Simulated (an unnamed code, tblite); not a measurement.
Cost and result up the ladder for [CuCl(CO)]4 cubane (Cu4C4Cl4O4) (16 atoms). The state is a singlet with charge 0. Geometry: r2SCAN-D4/def2-SVP.

Cartesian coordinates in Å:
```
Cu -0.074 -1.162 1.537
C -0.148 -2.257 2.982
O -0.197 -2.947 3.890
Cl 0.088 -2.111 -0.665
Cu -1.496 -0.374 -1.159
C -2.902 -0.720 -2.252
O -3.784 -0.936 -2.943
Cl -1.889 0.348 1.098
Cu -0.076 1.836 0.576
C -0.149 3.564 1.124
O -0.197 4.650 1.471
Cl 1.716 0.425 1.330
Cu 1.645 -0.307 -0.958
C 3.199 -0.586 -1.853
O 4.179 -0.755 -2.412
Cl 0.085 1.331 -1.766
```

The unnamed code on 2 threads of AMD EPYC 7R13 on a shared host and a share (18 GiB) of an NVIDIA H100 80GB HBM3; xTB runs through tblite. Times are rough, summed over both states, and most runs start from the orbitals of an earlier one. PBE0-D4/def2-TZVP serves as the yardstick here, not as an exact answer. The other state is a doublet.

The xTB rows come from tblite. LC-ωPBE has ω = 0.4 bohr⁻¹. Single mean-field runs in def2-TZVP are fitted with def2-universal-jkfit.

Run but left out: PBE-D4/def2-TZVP (charge +1 doublet: an occupied level 0.01 eV above an empty one).

Raw xTB energies of ions are shifted by several eV.

```tsv
level	functions	wall time	vertical IE (eV)	difference from PBE0-D4/def2-TZVP (eV)
GFN1-xTB	104	–	13.60	4.97
GFN2-xTB	104	–	12.69	4.06
PBE0-D4/def2-TZVP	576	25 s	8.63	0.00
LC-ωPBE/def2-TZVP (with forces)	576	42 s	9.28	0.65
```
